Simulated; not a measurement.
Gas-phase electronic energies from the program, PBE0-D4/def2-TZVP geometries. CCSD(T)/CBS is the MP2 limit (def2-TZVPP, def2-QZVPP) plus CCSD(T) − MP2 in def2-TZVPP, frozen cores. This one scheme is used for every species. Functionals use def2-TZVPP. One conformer a species, not always the lowest.

Consider the substitution at a C–O bond: `O=COCO` + `OBS` → `OBSCO` + `O=CO`.

```json
{"level": "PBE", "ΔE (kJ/mol)": "-4.3"}
{"level": "MP2/def2-QZVPP", "ΔE (kJ/mol)": "-4.8"}
{"level": "SCS-MP2/def2-QZVPP", "ΔE (kJ/mol)": "-1.6"}
{"level": "MP2/CBS(def2)", "ΔE (kJ/mol)": "-6.9"}
```

What does CCSD(T)/CBS give? (Best estimate.)

The program gave: -0.8 kJ/mol. The listed levels differ from it by -3.5, -4.0, -0.8, -6.1 kJ/mol.

Largest T1 diagnostic among the species: 0.016.

In def2-TZVPP, CCSD(T) changes the Hartree–Fock value by −7.5 kJ/mol (the triples alone add −0.8 kJ/mol) and MP2 changes it by −13.6 kJ/mol.

CCSD(T)/CBS has its own doubt, a few kJ/mol and more with outer-core shells, so smaller differences from it don't rank the levels.

Wall times of runs on species here (5 to 10 atoms): PBE0-D4/def2-TZVPP single point (4 runs), 0.85 to 6 s each on 2 to 4 threads; CCSD(T)/def2-QZVPP single point, 8 min on 2 threads. They ran on various AMD EPYC, Arm Neoverse and Intel Xeon processors (where recorded). Some hosts were shared with other jobs. The program was a development build.
